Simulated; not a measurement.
All-electron atom: neutral thallium in [Hg] 6p1 (the NIST ground configuration). Calculated with a radial shooting solver on a logarithmic mesh with Libxc functionals: Dirac Kohn-Sham, PBE, spin-unpolarised, spherical densities, point nucleus; open shells fill j = l - 1/2 first.

Normalised radial functions P(r) = r R(r) (large component), r in bohr:

r,5d5/2
0.003581,0.0002
0.005787,0.0009
0.009352,0.0032
0.01511,0.0114
0.02442,0.0368
0.03947,0.1023
0.06379,0.2228
0.1023,0.3125
0.1653,0.1219
0.2671,-0.3542
0.4316,-0.3308
0.6975,0.4680
1.127,0.9345
1.822,0.6261
2.921,0.2152
4.72,0.0337
7.628,0.0017
12.33,0.0000

5d5/2: eigenvalue -14.059 eV, 2 radial nodes at r = 0.188, 0.541 bohr, <r> = 1.42 bohr, 90 % of the charge inside 2.19 bohr.

The calculation behind this took 0.2 s of wall time on one thread (processor not recorded).
